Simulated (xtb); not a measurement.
Level of theory: xtb with GFN2-xTB. The molecule is the carbene H2Al–C–SiH3, run with no unpaired electrons set (--uhf 0). It relaxes to a nearly linear Al–C–Si frame, where xtb's default Fermi smearing spreads two electrons over two nearly degenerate orbitals. The results belong to this fractionally occupied state, not to a closed-shell singlet; such a carbene is expected to have a triplet ground state.

```
xtb start.xyz --ohess tight --gfn 2 --chrg 0 --uhf 0 --iterations 400

# start.xyz
8

Al     1.772886    -0.357021     0.082136
C     -0.030638    -1.004582    -0.505085
Si    -1.374014     0.131168     0.052334
H      3.036144    -1.267298    -0.224985
H      1.951263     1.133763     0.583548
H     -0.870078     1.499153     0.313961
H     -2.047545    -0.439054     1.229812
H     -2.438018     0.303872    -0.965936
```

Output:

```
[...]
         1        2.0000           -0.7154528             -19.4685
         2        2.0000           -0.5392675             -14.6742
         3        2.0000           -0.4771320             -12.9834
         4        2.0000           -0.4309427             -11.7265
         5        2.0000           -0.4304436             -11.7130
         6        2.0000           -0.4041452             -10.9974
         7        2.0000           -0.3957538             -10.7690
         8        1.0901           -0.3567203              -9.7069 (HOMO)
         9        0.9099           -0.3563769              -9.6975 (LUMO)
        10                         -0.2177210              -5.9245
        11                         -0.1917217              -5.2170
        12                         -0.1766677              -4.8074
        13                         -0.1681326              -4.5751
       ...                                ...                  ...
        27                          1.0530026              28.6537
      -------------------------------------------------------------
                  HL-Gap            0.0003434 Eh            0.0093 eV
             Fermi-level           -0.3565486 Eh           -9.7022 eV


         :::::::::::::::::::::::::::::::::::::::::::::::::::::
         ::                     SUMMARY                     ::
         :::::::::::::::::::::::::::::::::::::::::::::::::::::
         :: total energy              -7.325592618998 Eh    ::
         :: gradient norm              0.000223960742 Eh/a0 ::
         :: HOMO-LUMO gap              0.009344181061 eV    ::
         ::.................................................::
         :: SCC energy                -7.395357572574 Eh    ::
         :: -> isotropic ES            0.030495555473 Eh    ::
         :: -> anisotropic ES          0.005772003594 Eh    ::
         :: -> anisotropic XC         -0.004445042170 Eh    ::
         :: -> dispersion             -0.003920185496 Eh    ::
         :: repulsion energy           0.069764953576 Eh    ::
         :: add. restraining           0.000000000000 Eh    ::
         :: total charge              -0.000000000000 e     ::
         :::::::::::::::::::::::::::::::::::::::::::::::::::::

           -------------------------------------------------
          |                Numerical Hessian                |
           -------------------------------------------------
step length          :   0.00500
SCC accuracy         :   0.30000
Hessian scale factor :   1.00000
frozen atoms in %    :   0.00000    0
RMS gradient         :   0.00022
estimated CPU  time      0.00 min
estimated wall time      0.00 min

writing file <hessian>.

 projected vibrational frequencies (cm⁻¹)
eigval :       -0.00    -0.00     0.00     0.00     0.00     0.00
eigval :       15.55    97.04    99.14   399.95   405.88   421.12
eigval :      444.38   650.82   760.12   765.89   775.03   787.45
eigval :     1006.51  1728.14  1751.18  2180.26  2186.89  2211.16
           -------------------------------------------------
          |                Property Printout                |
           -------------------------------------------------

    * Orbital Energies and Occupations

         #    Occupation            Energy/Eh            Energy/eV
      -------------------------------------------------------------
         1        2.0000           -0.7154528             -19.4685
         2        2.0000           -0.5392675             -14.6742
         3        2.0000           -0.4771320             -12.9834
         4        2.0000           -0.4309428             -11.7265
         5        2.0000           -0.4304436             -11.7130
         6        2.0000           -0.4041453             -10.9974
         7        2.0000           -0.3957537             -10.7690
         8        1.0901           -0.3567201              -9.7068 (HOMO)
         9        0.9099           -0.3563767              -9.6975 (LUMO)
        10                         -0.2177211              -5.9245
        11                         -0.1917218              -5.2170
        12                         -0.1766677              -4.8074
        13                         -0.1681327              -4.5751
        14                         -0.1624967              -4.4218
        15                         -0.1546424              -4.2080
        16                         -0.1237434              -3.3672
        17                         -0.1074964              -2.9251
        18                         -0.0755399              -2.0555
        19                         -0.0234085              -0.6370
       ...                                ...                  ...
        27                          1.0530025              28.6537
      -------------------------------------------------------------
                  HL-Gap            0.0003434 Eh            0.0093 eV
             Fermi-level           -0.3565484 Eh           -9.7022 eV

     #   Z          covCN         q      C6AA      α(0)
     1  13 Al       2.603     0.330    95.032    19.926
     2   6 C        1.723    -0.199    37.214     9.872
     3  14 Si       3.632     0.429    99.460    19.131
     4   1 H        0.880    -0.142     7.317     4.235
     5   1 H        0.880    -0.142     7.317     4.235
     6   1 H        0.917    -0.092     5.285     3.596
     7   1 H        0.917    -0.092     5.296     3.599
     8   1 H        0.917    -0.092     5.287     3.596

 Mol. C6AA /au·bohr⁶  :       1431.801000
 Mol. C8AA /au·bohr⁸  :      64349.301854
 Mol. α(0) /au        :         68.190598

Wiberg/Mayer (AO) data.
largest (>0.10) Wiberg bond orders for each atom

 ---------------------------------------------------------------------------
     #   Z sym  total        # sym  WBO       # sym  WBO       # sym  WBO
 ---------------------------------------------------------------------------
     1  13 Al   2.967 --     2 C    1.071     5 H    0.900     4 H    0.900
     2   6 C    2.249 --     1 Al   1.071     3 Si   1.014
     3  14 Si   3.711 --     2 C    1.014     6 H    0.869     8 H    0.866
                             7 H    0.862
     4   1 H    0.976 --     1 Al   0.900
     5   1 H    0.976 --     1 Al   0.900
     6   1 H    0.957 --     3 Si   0.869
     7   1 H    0.955 --     3 Si   0.862
     8   1 H    0.956 --     3 Si   0.866
 ---------------------------------------------------------------------------

Topologies differ in total number of bonds
Writing topology from bond orders to xtbtopo.mol

molecular dipole:
                 x           y           z       tot (Debye)
 q only:       -0.571       0.096      -0.001
   full:       -0.682       0.112       0.002       1.758
molecular quadrupole (traceless):
                xx          xy          yy          xz          yz          zz
 q only:       -2.168       0.395       0.228      -0.275      -0.921       1.940
  q+dip:       -0.271      -0.036      -0.290      -0.196      -0.471       0.560
   full:       -4.439       0.637      -0.839      -0.744      -3.408       5.278

           -------------------------------------------------
          |                Geometry Summary                 |
           -------------------------------------------------

      molecular mass/u    :       72.1174769
   center of mass at/Å    :        0.1473182      -0.0194112       0.0668978
  moments of inertia/u·Å² :        0.9172856E+01   0.2319976E+03   0.2353384E+03
rotational constants/cm⁻¹ :        0.1837774E+01   0.7266295E-01   0.7163146E-01

 * 5 selected distances

     #   Z          #   Z                                           value/Å
     1  13 Al       4   1 H                                       1.5535750
     1  13 Al       5   1 H                                       1.5536241 (max)
     3  14 Si       6   1 H                                       1.4686635 (min)
     3  14 Si       7   1 H                                       1.4697706
     3  14 Si       8   1 H                                       1.4690138

 * 2 distinct bonds (by element types)

   Z      Z             #   av. dist./Å        max./Å        min./Å
   1 H   13 Al          2     1.5535995     1.5536241     1.5535750
   1 H   14 Si          3     1.4691493     1.4697706     1.4686635

           -------------------------------------------------
          |               Frequency Printout                |
           -------------------------------------------------
 projected vibrational frequencies (cm⁻¹)
Molecule has no symmetry elements
It seems to be the C1 point group
eigval :       -0.00    -0.00     0.00     0.00     0.00     0.00
eigval :       15.55    97.04    99.14   399.95   405.88   421.12
eigval :      444.38   650.82   760.12   765.89   775.03   787.45
eigval :     1006.51  1728.14  1751.18  2180.26  2186.89  2211.16
 reduced masses (amu)
   1: 13.56   2: 22.02   3: 23.11   4: 22.00   5: 21.52   6: 14.78   7:  1.02   8: 11.07
   9: 11.42  10:  4.23  11:  4.66  12: 22.94  13:  4.80  14:  4.90  15:  3.10  16:  2.34
  17:  2.12  18:  3.05  19: 14.34  20:  2.34  21:  1.56  22:  2.09  23:  2.10  24:  1.27
 IR intensities (km·mol⁻¹)
   1:  0.18   2:  0.07   3:  0.16   4:  0.21   5:  0.27   6:  0.24   7:  0.01   8:  0.38
   9:  0.57  10:  8.83  11: 26.18  12:  9.39  13:119.45  14:162.81  15:357.40  16:253.88
  17:198.65  18:185.94  19:120.27  20:364.78  21:111.47  22:318.53  23:336.47  24: 43.21
 Raman intensities (Ä⁴*amu⁻¹)
   1:  0.00   2:  0.00   3:  0.00   4:  0.00   5:  0.00   6:  0.00   7:  0.00   8:  0.00
   9:  0.00  10:  0.00  11:  0.00  12:  0.00  13:  0.00  14:  0.00  15:  0.00  16:  0.00
  17:  0.00  18:  0.00  19:  0.00  20:  0.00  21:  0.00  22:  0.00  23:  0.00  24:  0.00
 output can be read by thermo (or use thermo option).
 writing <g98.out> molden fake output.
 recommended (thermochemical) frequency scaling factor: 1.0
           -------------------------------------------------
          |             Thermodynamic Functions             |
           -------------------------------------------------

c1  symmetry found (for desy threshold:  0.10E+00) used in thermo

          ...................................................
          :                      SETUP                      :
          :.................................................:
          :  # frequencies                          18      :
          :  # imaginary freq.                       0      :
          :  linear?                             false      :
          :  only rotor calc.                    false      :
          :  symmetry                               c1      :
          :  rotational number                       1      :
          :  scaling factor                  1.0000000      :
          :  rotor cutoff                   50.0000000 cm⁻¹ :
          :  imag. cutoff                  -20.0000000 cm⁻¹ :
          :.................................................:

    mode    ω/cm⁻¹     T·S(HO)/kcal·mol⁻¹    T·S(FR)/kcal·mol⁻¹   T·S(vib)
   ------------------------------------------------------------------------
       1     15.55    -2.12695 (  0.93%)    -1.40051 ( 99.07%)    -1.40724
       2     97.04    -1.04737 ( 93.42%)    -0.85979 (  6.58%)    -1.03502
       3     99.14    -1.03492 ( 93.92%)    -0.85345 (  6.08%)    -1.02390
   ------------------------------------------------------------------------

   temp. (K)  partition function   enthalpy   heat capacity  entropy
                                   cal/mol     cal/K/mol   cal/K/mol   J/K/mol
 298.15  VIB   201.                 2559.537     14.676     16.629
         ROT  0.541E+05              888.752      2.981     24.638
         INT  0.108E+08             3448.289     17.657     41.267
         TR   0.593E+27             1481.254      4.968     38.726
         TOT                        4929.5429    22.6255    79.9926   334.6890

       T/K    H(0)-H(T)+PV         H(T)/Eh          T*S/Eh         G(T)/Eh
   ------------------------------------------------------------------------
    298.15    0.785573E-02    0.458704E-01    0.380071E-01    0.786330E-02
   ------------------------------------------------------------------------

         :::::::::::::::::::::::::::::::::::::::::::::::::::::
         ::                  THERMODYNAMIC                  ::
         :::::::::::::::::::::::::::::::::::::::::::::::::::::
         :: total free energy          -7.317729316249 Eh   ::
         ::.................................................::
         :: total energy               -7.325592619001 Eh   ::
         :: zero point energy           0.038014641226 Eh   ::
         :: G(RRHO) w/o ZPVE           -0.030151338474 Eh   ::
         :: G(RRHO) contrib.            0.007863302752 Eh   ::
         :::::::::::::::::::::::::::::::::::::::::::::::::::::

optimized geometry written to: xtbopt.xyz

           -------------------------------------------------
          | TOTAL ENERGY               -7.325592619001 Eh   |
          | TOTAL ENTHALPY             -7.279722251066 Eh   |
          | TOTAL FREE ENERGY          -7.317729316249 Eh   |
          | GRADIENT NORM               0.000223975566 Eh/α |
          | HOMO-LUMO GAP               0.009344653782 eV   |
           -------------------------------------------------

------------------------------------------------------------------------
```

Cost: around 0.26 core-seconds (rough).
